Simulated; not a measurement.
Reactions of `NC(S)[SiH2]Cl`.

Calculated with an electronic-structure code (gas phase, PBE0-D4/def2-TZVP geometries, no zero-point term in ΔE). CCSD(T)/CBS is the MP2 limit (def2-TZVPP, def2-QZVPP) plus CCSD(T) − MP2 in def2-TZVPP, frozen cores. This one scheme is used for every species. Functionals use def2-TZVPP. One conformer a species, not always the lowest.

| reaction | ωB97X-V (kJ/mol) | PBE-D4 (kJ/mol) | HF/CBS(def2) (kJ/mol) | r2SCAN-D4 (kJ/mol) | CCSD(T)/CBS(def2) (kJ/mol) |
| --- | --- | --- | --- | --- | --- |
| `NC(S)[SiH2]Cl` + `F[Si](F)(Cl)O[SiH3]` → `F[Si](F)(Cl)O[SiH2]Cl` + `NC([SiH3])S` | -11 | -11 | -9 | -11 | -11 |
| `NC(S)[SiH2]Cl` + `O=C=N[SiH3]` → `O=C=N[SiH2]Cl` + `NC([SiH3])S` | -5 | -3 | -7 | -4 | -5 |
| `NC(S)[SiH2]Cl` + `N[SiH2][SiH3]` → `[SiH3][SiH2]N[SiH2]Cl` + `NCS` | -76 | -66 | -91 | -73 | -77 |
| `NC(S)[SiH2]Cl` + `C[SiH](S)Cl` → `C[SiH](Cl)S[SiH2]Cl` + `NCS` | -70 | -69 | -75 | -71 | -71 |
| `NC(S)[SiH2]Cl` + `CNC(C)C` → `CC(C)N(C)[SiH2]Cl` + `NCS` | -68 | -60 | -76 | -65 | -69 |
| `NC(S)[SiH2]Cl` + `CO[SiH](O)F` → `CO[SiH](F)O[SiH2]Cl` + `NCS` | -119 | -103 | -153 | -117 | -120 |
| `NC(S)[SiH2]Cl` + `NC[SiH3]` → `[SiH3]CN[SiH2]Cl` + `NCS` | -69 | -60 | -88 | -67 | -69 |
| `NC(S)[SiH2]Cl` + `F[SiH]([SiH3])[SiH3]` → `F[SiH]([SiH3])[SiH2]Cl` + `NC([SiH3])S` | 6 | 8 | 2 | 9 | 6 |
| `NC(S)[SiH2]Cl` + SiH₄ → `NC([SiH3])S` + `[SiH3]Cl` | 5 | 9 | -2 | 8 | 5 |
| `NC(S)[SiH2]Cl` + `O[SiH3]` → `NC(S)O[SiH3]` + `[SiH3]Cl` | 38 | 44 | 28 | 41 | 48 |

Largest T1 diagnostic: 0.016, for `O=C=N[SiH3]`.

Wall times of runs on species here (5 to 19 atoms): PBE-D4/def2-TZVPP single point (23 runs), 0.6 to 6 s each on 2 to 4 threads, plus one NVIDIA H100 GPU for 4 of the runs; PBE0-D4/def2-TZVP vibrational analysis (15 runs), 9 s to 6.3 min each on 2 to 4 threads, plus one NVIDIA H100 GPU for one of the runs. They ran on various AMD EPYC, Arm Neoverse and Intel Xeon processors (where recorded). Some hosts and some GPUs were shared, so the times are rough. The program was a development build.
